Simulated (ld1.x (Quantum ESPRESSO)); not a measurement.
Configuration tests for protactinium (Pa) (TM)

protactinium, norm-conserving Troullier–Martins (Kleinman–Bylander form), made with ld1.x (Quantum ESPRESSO) 7.5 (Wu–Cohen, scalar-relativistic). Core [Xe] 4f14 5d10, reference 5f2 6s2 6p6 6d1 7s1.75 7p0.25. Waves: 6s (bound): rc 1.70 bohr; 6p (bound): rc 3.05 bohr; 5f (bound): rc 2.00 bohr; 6d (bound): rc 2.50 bohr. Local part: the d channel. Core correction: a·sin(br)/r model core, default radius (core density twice the valence density).

Occupied shells without a wave of their own: 7p, 7s. They enter only through the test configuration that unscreens the potential, and ld1.x also counts them in the model core charge.

Energies are relative to the spin-unpolarised reference configuration 5f2 6s2 6p6 6d1 7s1.75 7p0.25; without spin polarisation the order of configurations can differ from experiment.

ld1.x takes every shell without a wave as core, so the model core holds the 7p, 7s electrons as well and exchange and correlation see them twice. This cancels in the reference configuration, but the file is broken for other ones, and its errors say nothing about a proper core correction.

```json
{"valence configuration": "5f2 6s2 6p6 6d1 7s2 7p0", "charge": "0", "ΔE all-electron (eV)": "-0.775", "error AE − PS (meV)": "+61"}
{"valence configuration": "5f2 6s2 6p6 6d1 7s1 7p0", "charge": "+1", "ΔE all-electron (eV)": "5.851", "error AE − PS (meV)": "-458"}
{"valence configuration": "5f2 6s2 6p6 6d1 7s0 7p0", "charge": "+2", "ΔE all-electron (eV)": "17.616", "error AE − PS (meV)": "-1601"}
{"valence configuration": "5f2 6s2 6p6 6d1.5 7s1.5 7p0", "charge": "0", "ΔE all-electron (eV)": "0.149", "error AE − PS (meV)": "-87"}
{"valence configuration": "5f2 6s1 6p6 6d1 7s2 7p0", "charge": "+1", "ΔE all-electron (eV)": "49.830", "error AE − PS (meV)": "+122"}
{"valence configuration": "5f1 6s2 6p6 6d0 7s0 7p0", "charge": "+4", "ΔE all-electron (eV)": "66.540", "error AE − PS (meV)": "-3079"}
{"valence configuration": "5f3 6s2 6p6 6d0 7s2 7p0", "charge": "0", "ΔE all-electron (eV)": "0.047", "error AE − PS (meV)": "+18"}
```

Levels in the configuration 5f3 6s2 6p6 6d0 7s2 7p0:

```json
{"level": "5f", "all-electron (eV)": "-0.229", "pseudo (eV)": "-0.291"}
{"level": "6s", "all-electron (eV)": "-43.513", "pseudo (eV)": "-43.577"}
{"level": "6p", "all-electron (eV)": "-20.743", "pseudo (eV)": "-20.741"}
{"level": "7s", "all-electron (eV)": "-3.871", "pseudo (eV)": "-4.121"}
```

The potential misses its own reference levels by up to 0.3 eV.

Time and hardware: the run behind this needed 2.2 s of wall time on one thread (processor not recorded).
